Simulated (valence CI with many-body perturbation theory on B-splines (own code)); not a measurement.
## Lv33+: calculated level list

Computed by configuration interaction combined with many-body perturbation theory (CI+MBPT): five valence electrons over a frozen Dirac-Fock core [Xe] 4f14 5d10, a basis of 7 s, 7 p, 7 d, 7 f, 4 g, 2 h functions for each j, with the one-electron correlation potential Σ1 (screened to all orders), the two-electron term Σ2, the three-electron term Σ3, Breit, model QED; selected single and double excitations, second order for the rest (own B-spline code, finite nucleus).

No measured spectrum was set against this ion. As an estimate, large intervals hold to a few tenths of a per cent, small ones and those within an open d or f shell to about a per cent. Among the levels kept, up to 1000 cm⁻¹ of a level comes from second order outside the variational space, and about a tenth of that is noise between levels of different J, which matters for small intervals. The start configuration was taken from a lighter ion of the sequence.

Levels 46 to 90 of 210, with energies above the lowest level, (5f5/2^5) J=5/2. "Leading %" is the weight of the configuration and term that name the level; weights of strongly mixed levels are sums over their largest components and can fall short. In the jj column 3d3/2^4 stands for four electrons in 3d with j = 3/2.

```csv
No.,Configuration,Term,J,E (cm⁻¹),Leading %,Leading jj,g,Second component
46,5f⁵,⁴K°,13/2,189560,35,5f5/2^3 5f7/2^2 (96 %),1.005,24 % 5f⁵ ²K°
47,5f⁵,²M°,17/2,190590,51,5f5/2^3 5f7/2^2 (98 %),1.001,28 % 5f⁵ ²L°
48,5f⁵,²K°,13/2,191730,31,5f5/2^3 5f7/2^2 (96 %),1.022,22 % 5f⁵ ⁴I°
49,5f⁴6s,⁴I,9/2,192530,42,5f5/2^3 5f7/2 6s (98 %),1.010,14 % 5f⁴6s ⁴G
50,5f⁵,⁶F°,11/2,193210,27,5f5/2^3 5f7/2^2 (78 %),1.117,22 % 5f⁵ ²I°
51,5f⁵,⁴I°,9/2,194180,22,5f5/2^3 5f7/2^2 (93 %),1.046,21 % 5f⁵ ⁴F°
52,5f⁴6s,⁴K,15/2,194930,29,5f5/2^3 5f7/2 6s (94 %),1.026,24 % 5f⁴6s ⁴L
53,5f⁴6s,⁶F,7/2,195170,33,5f5/2^3 5f7/2 6s (94 %),1.275,26 % 5f⁴6s ⁴F
54,5f⁵,⁴G°,5/2,195270,38,5f5/2^3 5f7/2^2 (92 %),0.856,28 % 5f⁵ ⁴F°
55,5f⁴6s,⁴P,5/2,197590,26,5f5/2^3 5f7/2 6s (94 %),1.406,21 % 5f⁴6s ⁶S
56,5f⁴6s,⁴K,11/2,197620,45,5f5/2^3 5f7/2 6s (95 %),0.899,28 % 5f⁴6s ⁴I
57,5f⁵,⁴G°,5/2,201810,39,5f5/2^3 5f7/2^2 (93 %),1.099,22 % 5f⁵ ⁶P°
58,5f⁵,⁴D°,7/2,202100,22,5f5/2^3 5f7/2^2 (88 %),1.111,21 % 5f⁵ ⁴F°
59,5f⁴6s,²L,17/2,202280,28,5f5/2^3 5f7/2 6s (94 %),1.074,25 % 5f⁴6s ⁴K
60,5f⁵,²K°,15/2,202780,40,5f5/2^3 5f7/2^2 (95 %),1.070,23 % 5f⁵ ⁴I°
61,5f⁴6s,²K,13/2,205960,34,5f5/2^3 5f7/2 6s (94 %),0.945,33 % 5f⁴6s ⁴L
62,5f⁴6s,²G,7/2,206360,34,5f5/2^3 5f7/2 6s (92 %),0.978,16 % 5f⁴6s ⁶G
63,5f⁴6s,⁴F,3/2,206540,34,5f5/2^3 5f7/2 6s (95 %),0.595,28 % 5f⁴6s ²D
64,5f⁵,²H°,11/2,206860,35,5f5/2^3 5f7/2^2 (94 %),0.993,22 % 5f⁵ ²I°
65,5f⁴6s,²L,15/2,207730,35,5f5/2^3 5f7/2 6s (97 %),0.963,30 % 5f⁴6s ⁴M
66,5f⁵,²D°,3/2,208060,28,5f5/2^3 5f7/2^2 (96 %),1.255,17 % 5f⁵ ⁴F°
67,5f⁵,⁴H°,7/2,208560,30,5f5/2^3 5f7/2^2 (93 %),0.918,27 % 5f⁵ ²G°
68,5f⁴6s,⁴G,5/2,211700,50,5f5/2^3 5f7/2 6s (93 %),0.843,19 % 5f⁴6s ²F
69,5f⁴6s,⁴F,5/2,212210,26,5f5/2^3 5f7/2 6s (94 %),1.108,23 % 5f⁴6s ²F
70,5f⁵,²H°,11/2,212610,36,5f5/2^3 5f7/2^2 (94 %),1.066,25 % 5f⁵ ⁴H°
71,5f⁵,⁴F°,9/2,213170,25,5f5/2^3 5f7/2^2 (86 %),1.047,24 % 5f⁵ ²G°
72,5f⁵,⁴G°,7/2,213250,28,5f5/2^3 5f7/2^2 (89 %),1.124,23 % 5f⁵ ²F°
73,5f⁵,²D°,5/2,213740,36,5f5/2^3 5f7/2^2 (96 %),1.190,29 % 5f⁵ ⁴F°
74,5f⁵,²I°,13/2,215450,28,5f5/2^3 5f7/2^2 (94 %),1.048,23 % 5f⁵ ²K°
75,5f⁴6s,⁴G,11/2,215600,25,5f5/2^3 5f7/2 6s (91 %),1.148,19 % 5f⁴6s ²H
76,5f⁴6s,⁴F,3/2,216710,22,5f5/2^3 5f7/2 6s (96 %),1.171,20 % 5f⁴6s ²P
77,5f³6s²,⁴I°,9/2,218250,34,5f5/2^3 6s^2 (58 %),0.864,19 % 5f³6s² ²H°
78,5f⁴6s,⁴I,9/2,220280,28,5f5/2^3 5f7/2 6s (96 %),0.978,19 % 5f⁴6s ²H
79,5f⁵,⁴P°,1/2,224110,50,5f5/2^3 5f7/2^2 (97 %),1.422,35 % 5f⁵ ⁴D°
80,5f⁵,⁴D°,3/2,224440,27,5f5/2^3 5f7/2^2 (81 %),1.032,27 % 5f⁵ ⁴F°
81,5f⁴6s,⁴F,9/2,224990,26,5f5/2^3 5f7/2 6s (88 %),1.208,16 % 5f⁴6s ²G
82,5f⁵,⁶P°,7/2,230210,36,5f5/2^3 5f7/2^2 (77 %),1.229,20 % 5f⁵ ²G°
83,5f⁴6s,⁶D,3/2,231720,52,5f5/2^3 5f7/2 6s (93 %),1.714,31 % 5f⁴6s ⁴P
84,5f⁵,⁴I°,13/2,232990,23,5f5/2^3 5f7/2^2 (79 %),1.099,18 % 5f⁵ ⁴H°
85,5f⁴6s,²G,7/2,235270,30,5f5/2^3 5f7/2 6s (96 %),0.981,17 % 5f⁴6s ²F
86,5f⁵,⁴G°,9/2,235440,18,5f5/2^3 5f7/2^2 (70 %),1.039,18 % 5f⁵ ⁴H°
87,5f⁵,²H°,11/2,238810,22,5f5/2^3 5f7/2^2 (58 %),1.099,18 % 5f⁵ ⁴G°
88,5f⁵,⁴K°,17/2,242370,43,5f5/2^3 5f7/2^2 (84 %),1.080,32 % 5f⁵ ²L°
89,5f⁴6s,⁶G,9/2,243950,21,5f5/2^3 5f7/2 6s (79 %),1.210,16 % 5f⁴6s ⁴F
90,5f⁵,⁶H°,15/2,245760,33,5f5/2^2 5f7/2^3 (78 %),1.106,19 % 5f⁵ ⁴M°
```

Where two levels of one J and parity lie close, their mixing, g and order are uncertain.

Timing: the run behind this took 40 min of wall time on one thread of Arm Neoverse N1. The host was shared with other jobs.
